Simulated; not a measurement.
SiF2Me2 (C₂H₆F₂Si). Total charge 0; singlet. Geometry PBE0-D4/def2-SVP; atoms count from 1.

```xyz
11

Si   -0.3732    0.2766   -0.4536
F    -0.2277    0.1370   -2.0637
F    -1.6472    1.2528   -0.2154
C     1.1413    1.1030    0.2118
H     2.0340    0.4798    0.0487
H     1.0455    1.2869    1.2929
H     1.3040    2.0707   -0.2867
C    -0.7573   -1.3876    0.2550
H    -0.8838   -1.3311    1.3470
H     0.0524   -2.1021    0.0410
H    -1.6880   -1.7859   -0.1770
```

(1) Estimate the Mulliken populations from the PBE0/def2-TZVP orbitals of the program.

(2) And the Mayer bond orders between heavy atoms (over 0.3)?

## Answers

(1) 
| atom | charge (e) |
| --- | --- |
| Si1 | 0.80 |
| F2 | -0.33 |
| F3 | -0.33 |
| C4 | -0.51 |
| H5 | 0.14 |
| H6 | 0.14 |
| H7 | 0.15 |
| C8 | -0.51 |
| H9 | 0.14 |
| H10 | 0.14 |
| H11 | 0.15 |
Mulliken values depend strongly on the basis.

(2) Si1–F2 1.08 (1.62 Å); Si1–F3 1.08 (1.62 Å); Si1–C4 1.03 (1.85 Å); Si1–C8 1.03 (1.85 Å).
